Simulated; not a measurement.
Conformers of C$_{2}$H$_{7}$ClO$_{2}$Si, SMILES `CO[Si](C)(O)Cl`, each relaxed with PBE0-D4/def2-TZVP. CBS adds the triple-zeta coupled-cluster correction to the MP2 limit.

Not all of them had a frequency check.

Conformer A:

Cartesian coordinates in Å:
```
C -0.642 1.267 1.469
O -1.036 0.465 0.379
Si -0.067 -0.125 -0.789
C 1.085 -1.446 -0.224
O -1.010 -0.737 -1.963
Cl 1.041 1.465 -1.517
H -0.104 2.158 1.132
H -0.004 0.710 2.163
H -1.542 1.578 2.002
H 1.712 -1.786 -1.050
H 1.739 -1.078 0.570
H 0.519 -2.299 0.158
H -1.692 -0.173 -2.330
```

Conformer B:

```xyz
13

C    -1.993   -0.899   -0.011
O    -0.722   -0.598   -0.545
Si    0.453    0.206    0.232
C     1.873    0.375   -0.924
O    -0.103    1.649    0.765
Cl    1.017   -0.859    1.919
H    -1.909   -1.599    0.827
H    -2.589   -1.363   -0.798
H    -2.503    0.007    0.332
H     1.580    0.984   -1.783
H     2.194   -0.603   -1.286
H     2.717    0.859   -0.428
H    -0.014    1.841    1.699
```

(1) Which is lowest in electronic energy at CCSD(T)/CBS (frozen core, def2 sets), and by how much? (An estimate is asked.)

(2) Give the energies relative to B (kJ/mol) with PBE-D4/def2-TZVPP, r2SCAN-D4/def2-TZVPP, PBE0-D4/def2-TZVPP, PBE/def2-TZVPP, B3LYP/def2-TZVPP, CCSD/def2-TZVPP, HF/def2-QZVPP. (Best estimate.)

Answers

(1) The calculation gave: B; A lies 1.5 kJ/mol higher. Gaps under about 2 kJ/mol don't settle the order.

(2) The program gave:
```
               level    A
   PBE-D4/def2-TZVPP  1.7
r2SCAN-D4/def2-TZVPP  1.8
  PBE0-D4/def2-TZVPP  1.6
      PBE/def2-TZVPP  2.0
    B3LYP/def2-TZVPP  2.0
     CCSD/def2-TZVPP  1.6
       HF/def2-QZVPP  1.8
```

B3LYP here is the variant with VWN-RPA as its local correlation; programs differ in this.

Wall times of runs on species here (13 atoms): PBE0-D4/def2-TZVPP single point (2 runs), 1.8 to 3.6 s each; PBE-D4/def2-TZVPP single point (2 runs), 2 to 4.6 s each; r2SCAN-D4/def2-TZVPP single point (2 runs), 2.3 to 4.4 s each; MP2/def2-QZVPP single point (2 runs), 5.5 to 6 s each; CCSD(T)/def2-TZVPP single point (2 runs), 7.5 to 8.5 s each; PBE0-D4/def2-TZVP relaxation (2 runs), 44 to 97 s each. They ran on one NVIDIA H100 GPU, with 2 threads of AMD EPYC 7R13. The hosts and some GPUs were shared, so the times are rough. The program was a development build.
